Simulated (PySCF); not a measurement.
## Gas-phase XPS of `C[C@@H]1CCC[S@@](=O)CC1`, computed

Compound: C7H14OS.
Numbering: `[CH3:1][C@@H:2]1[CH2:3][CH2:4][CH2:5][S@@:6](=[O:7])[CH2:8][CH2:9]1`

Method used: PySCF, delta-SCF UKS SCAN, pcX-2 on the ionised atom, pcseg-1 elsewhere, spin-free X2C. Binding energies are ΔSCF values: E(core-ionised, relaxed orbitals) − E(ground state) at a fixed geometry, referred to the vacuum level.

Question: List the computed XPS lines with their assignment.

Answer: 
```
atom(s)                 environment  level  binding energy (eV)  above the level's lowest (eV)  count
     S6             sulfinyl sulfur   S 1s              2479.40                           0.00      1
     O7             sulfinyl oxygen   O 1s               535.96                           0.00      1
     C4             ring CH2 carbon   C 1s               290.94                          +0.26      1
     C9             ring CH2 carbon   C 1s               290.87                          +0.19      1
     C8  sp3 carbon bound to sulfur   C 1s               290.84                          +0.16      1
     C2               sp3 CH carbon   C 1s               290.83                          +0.15      1
     C5  sp3 carbon bound to sulfur   C 1s               290.81                          +0.13      1
     C1               methyl carbon   C 1s               290.73                          +0.05      1
     C3             ring CH2 carbon   C 1s               290.68                           0.00      1
```

Lowest listed C 1s: C3, bonded to 2 C and 2 H. Highest, 0.26 eV above it: C4, bonded to 2 C and 2 H. The widest gap between neighbouring values is 0.08 eV, between 290.73 and 290.81 eV. The values 290.81, 290.83, 290.84 and 290.87 eV lie too close for their order to be trusted.

Question: Give the binding energy of C 1s of C2 in hartree and in kJ/mol.

Answer: 290.83 eV = 10.6878 Eh = 28061 kJ/mol.

Not every level is listed. One conformer (not necessarily the lowest) at the PBE0-D3(BJ)/def2-SVP geometry, without solvent, vibrations or thermal averaging.

The run took 3.4 min wall on an Arm Neoverse V1 with one thread (shared host), and the process peaked at 0.99 GiB of memory.
